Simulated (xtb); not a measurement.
xtb input (GFN1-xTB):

```bash
xtb mol.xyz --gfn 1 --sp --chrg 0 --uhf 1
```
mol.xyz:
```
4

Sn    -0.02231820     0.02218151    -0.01021587
H      0.26167273    -1.13672385    -1.25421430
H     -0.60513251    -0.78890477     1.39467242
H      1.45936983     0.81655287     0.37033548
```

Output:

```
-----------------------------------------------------------
     |                   =====================                   |
     |                           x T B                           |
     |                   =====================                   |
     |                         S. Grimme                         |
     |          Mulliken Center for Theoretical Chemistry        |
     |                    University of Bonn                     |
      -----------------------------------------------------------

   xtb is free software: you can redistribute it and/or modify it under
   the terms of the GNU Lesser General Public License as published by
   the Free Software Foundation, either version 3 of the License, or
   (at your option) any later version.

   xtb is distributed in the hope that it will be useful,
   but WITHOUT ANY WARRANTY; without even the implied warranty of
   MERCHANTABILITY or FITNESS FOR A PARTICULAR PURPOSE.  See the
   GNU Lesser General Public License for more details.

   Cite this work as:
   * C. Bannwarth, E. Caldeweyher, S. Ehlert, A. Hansen, P. Pracht,
     J. Seibert, S. Spicher, S. Grimme, WIREs Comput. Mol. Sci., 2020, 11,
     e01493. DOI: 10.1002/wcms.1493

   for GFN2-xTB:
   * C. Bannwarth, S. Ehlert and S. Grimme., J. Chem. Theory Comput., 2019,
     15, 1652-1671. DOI: 10.1021/acs.jctc.8b01176
   for GFN1-xTB:
   * S. Grimme, C. Bannwarth, P. Shushkov, J. Chem. Theory Comput., 2017,
     13, 1989-2009. DOI: 10.1021/acs.jctc.7b00118
   for GFN0-xTB:
   * P. Pracht, E. Caldeweyher, S. Ehlert, S. Grimme, ChemRxiv, 2019, preprint.
     DOI: 10.26434/chemrxiv.8326202.v1
   for GFN-FF:
   * S. Spicher and S. Grimme, Angew. Chem. Int. Ed., 2020, 59, 15665-15673.
     DOI: 10.1002/anie.202004239

   for ALPB and GBSA implicit solvation:
   * S. Ehlert, M. Stahn, S. Spicher, S. Grimme, J. Chem. Theory Comput.,
     2021, 17, 4250-4261. DOI: 10.1021/acs.jctc.1c00471

   for ddCOSMO and CPCM-X implicit solvation:
   * M. Stahn, S. Ehlert, S. Grimme, J. Phys. Chem. A,
     2023, XX, XXXX-XXXX. DOI: 10.1021/acs.jpca.3c04382

   for DFT-D4:
   * E. Caldeweyher, C. Bannwarth and S. Grimme, J. Chem. Phys., 2017,
     147, 034112. DOI: 10.1063/1.4993215
   * E. Caldeweyher, S. Ehlert, A. Hansen, H. Neugebauer, S. Spicher,
     C. Bannwarth and S. Grimme, J. Chem. Phys., 2019, 150, 154122.
     DOI: 10.1063/1.5090222
   * E. Caldeweyher, J.-M. Mewes, S. Ehlert and S. Grimme, Phys. Chem. Chem. Phys.
     2020, 22, 8499-8512. DOI: 10.1039/D0CP00502A

   for sTDA-xTB:
   * S. Grimme and C. Bannwarth, J. Chem. Phys., 2016, 145, 054103.
     DOI: 10.1063/1.4959605

   in the mass-spec context:
   * V. Asgeirsson, C. Bauer and S. Grimme, Chem. Sci., 2017, 8, 4879.
     DOI: 10.1039/c7sc00601b
   * J. Koopman and S. Grimme, ACS Omega 2019, 4, 12, 15120-15133.
     DOI: 10.1021/acsomega.9b02011

   for metadynamics refer to:
   * S. Grimme, J. Chem. Theory Comput., 2019, 155, 2847-2862
     DOI: 10.1021/acs.jctc.9b00143

   for SPH calculations refer to:
   * S. Spicher and S. Grimme, J. Chem. Theory Comput., 2021, 17, 1701-1714
     DOI: 10.1021/acs.jctc.0c01306

   for ONIOM refer to:
   * C. Plett, A. Katbashev, S. Ehlert, S. Grimme, M. Bursch,
     Phys. Chem. Chem. Phys., 2023, 25, 17860-17868. DOI: 10.1039/D3CP02178E

   for DIPRO refer to:
   * J. Kohn, N. Gildemeister, S. Grimme, D. Fazzi, A. Hansen,
     J. Chem. Phys., 2023, just accepted.

   for PTB refer to:
   * S. Grimme, M. Mueller, A. Hansen, J. Chem. Phys., 2023, 158, 124111.
     DOI: 10.1063/5.0137838

   with help from (in alphabetical order)
   P. Atkinson, C. Bannwarth, F. Bohle, G. Brandenburg, E. Caldeweyher
   M. Checinski, S. Dohm, S. Ehlert, S. Ehrlich, I. Gerasimov, C. Hölzer
   A. Katbashev, J. Kohn, J. Koopman, C. Lavigne, S. Lehtola, F. März, M. Müller,
   F. Musil, H. Neugebauer, J. Pisarek, C. Plett, P. Pracht, F. Pultar,
   J. Seibert, P. Shushkov, S. Spicher, M. Stahn, M. Steiner, T. Strunk,
   J. Stückrath, T. Rose, and J. Unsleber

   ID    Z sym.   atoms
    1   50 Sn     1
    2    1 H      2-4

           -------------------------------------------------
          |                Calculation Setup                |
           -------------------------------------------------

           -------------------------------------------------
          |                 G F N 1 - x T B                 |
           -------------------------------------------------

        Reference                      10.1021/acs.jctc.7b00118
      * Hamiltonian:
        H0-scaling (s, p, d)           1.850000    2.250000    2.000000
        zeta-weighting                 0.000000
      * Dispersion:
        s8                             2.400000
        a1                             0.630000
        a2                             5.000000
        s9                             0.000000
      * Repulsion:
        kExp                           1.500000
        rExp                           1.000000
      * Coulomb:
        alpha                          2.000000
        third order                    atomic
        anisotropic                    false
      * Halogen bond correction:
        rad-scale                      1.300000
        damping                        0.440000

          ...................................................
          :                      SETUP                      :
          :.................................................:
          :  # basis functions                  16          :
          :  # atomic orbitals                  15          :
          :  # shells                            9          :
          :  # electrons                         7          :
          :  # halogen bonds                     0          :
          :  max. iterations                   250          :
          :  Hamiltonian                  GFN1-xTB          :
          :  restarted?                      false          :
          :  GBSA solvation                  false          :
          :  PC potential                    false          :
          :  electronic temp.          300.0000000     K    :
          :  accuracy                    1.0000000          :
          :  -> integral cutoff          0.2500000E+02      :
          :  -> integral neglect         0.1000000E-07      :
          :  -> SCF convergence          0.1000000E-05 Eh   :
          :  -> wf. convergence          0.2000000E-04 e    :
          :  Broyden damping             0.4000000          :
          :  net charge                          0          :
          :  unpaired electrons                  1          :
          ...................................................

 iter      E             dE          RMSdq      gap      omega  full diag
   1     -4.0423797 -0.404238E+01  0.544E-01    5.51       0.0  T
   2     -4.0424643 -0.845426E-04  0.287E-01    5.54       1.0  T
   3     -4.0424700 -0.571385E-05  0.748E-02    5.56       1.0  T
   4     -4.0424709 -0.918829E-06  0.616E-04    5.55      81.1  T
   5     -4.0424709 -0.938470E-09  0.342E-04    5.55     146.4  T
   6     -4.0424709 -0.177538E-10  0.333E-06    5.55   15022.5  T
   7     -4.0424709 -0.976996E-14  0.519E-10    5.55  100000.0  T

   *** convergence criteria satisfied after 7 iterations ***

         #    Occupation            Energy/Eh            Energy/eV
      -------------------------------------------------------------
         1        2.0000           -0.9088819             -24.7319
         2        2.0000           -0.4699588             -12.7882
         3        2.0000           -0.4699588             -12.7882
         4        1.0000           -0.3552291              -9.6663 (HOMO)
         5                         -0.1511868              -4.1140 (LUMO)
         6                         -0.1511868              -4.1140
         7                         -0.1462095              -3.9786
         8                         -0.0712933              -1.9400
         9                         -0.0712933              -1.9400
       ...                                ...                  ...
        15                          1.1148292              30.3360
      -------------------------------------------------------------
                  HL-Gap            0.2040423 Eh            5.5523 eV
             Fermi-level           -0.3329010 Eh           -9.0587 eV

 SCC (total)                   0 d,  0 h,  0 min,  0.005 sec
 SCC setup                      ...        0 min,  0.000 sec (  3.449%)
 Dispersion                     ...        0 min,  0.000 sec (  1.784%)
 classical contributions        ...        0 min,  0.000 sec (  0.963%)
 integral evaluation            ...        0 min,  0.001 sec ( 23.907%)
 iterations                     ...        0 min,  0.002 sec ( 37.073%)
 molecular gradient             ...        0 min,  0.001 sec ( 26.572%)
 printout                       ...        0 min,  0.000 sec (  5.804%)

         :::::::::::::::::::::::::::::::::::::::::::::::::::::
         ::                     SUMMARY                     ::
         :::::::::::::::::::::::::::::::::::::::::::::::::::::
         :: total energy              -4.034351950279 Eh    ::
         :: gradient norm              0.028304785201 Eh/a0 ::
         :: HOMO-LUMO gap              5.552273868936 eV    ::
         ::.................................................::
         :: SCC energy                -4.042470884682 Eh    ::
         :: -> electrostatic           0.000012863456 Eh    ::
         :: repulsion energy           0.008660868124 Eh    ::
         :: dispersion energy         -0.000541933721 Eh    ::
         :: halogen bond corr.         0.000000000000 Eh    ::
         :: add. restraining           0.000000000000 Eh    ::
         :: total charge               0.000000000000 e     ::
         :::::::::::::::::::::::::::::::::::::::::::::::::::::

           -------------------------------------------------
          |                Property Printout                |
           -------------------------------------------------

    * Orbital Energies and Occupations

         #    Occupation            Energy/Eh            Energy/eV
      -------------------------------------------------------------
         1        2.0000           -0.9088819             -24.7319
         2        2.0000           -0.4699588             -12.7882
         3        2.0000           -0.4699588             -12.7882
         4        1.0000           -0.3552291              -9.6663 (HOMO)
         5                         -0.1511868              -4.1140 (LUMO)
         6                         -0.1511868              -4.1140
         7                         -0.1462095              -3.9786
         8                         -0.0712933              -1.9400
         9                         -0.0712933              -1.9400
        10                         -0.0681997              -1.8558
        11                         -0.0681997              -1.8558
        12                         -0.0390793              -1.0634
        13                          0.1724754               4.6933
        14                          1.1148291              30.3360
        15                          1.1148292              30.3360
      -------------------------------------------------------------
                  HL-Gap            0.2040423 Eh            5.5523 eV
             Fermi-level           -0.3329010 Eh           -9.0587 eV

  Mulliken/CM5 charges         n(s)   n(p)   n(d)
     1Sn   -0.00371 -0.13717   1.927  2.007  0.070
     2H     0.00124  0.04572   0.999  0.000  0.000
     3H     0.00124  0.04572   0.999  0.000  0.000
     4H     0.00124  0.04572   0.999  0.000  0.000

Wiberg/Mayer (AO) data.
largest (>0.10) Wiberg bond orders for each atom

 ---------------------------------------------------------------------------
Note: The following floating-point exceptions are signalling: IEEE_DENORMAL
normal termination of xtb
     #   Z sym  total        # sym  WBO       # sym  WBO       # sym  WBO
 ---------------------------------------------------------------------------
     1  50 Sn   2.423 --     4 H    0.808     2 H    0.808     3 H    0.808
     2   1 H    0.990 --     1 Sn   0.808
     3   1 H    0.990 --     1 Sn   0.808
     4   1 H    0.990 --     1 Sn   0.808
 ---------------------------------------------------------------------------

Topologies differ in total number of bonds
Writing topology from bond orders to xtbtopo.mol

 dipole moment from electron density (au)
     X       Y       Z
   0.0073  -0.0073   0.0033  total (Debye):    0.028

           -------------------------------------------------
          | TOTAL ENERGY               -4.034351950279 Eh   |
          | GRADIENT NORM               0.028304785201 Eh/α |
          | HOMO-LUMO GAP               5.552273868936 eV   |
           -------------------------------------------------

------------------------------------------------------------------------
------------------------------------------------------------------------
 total:
 SCF:
```
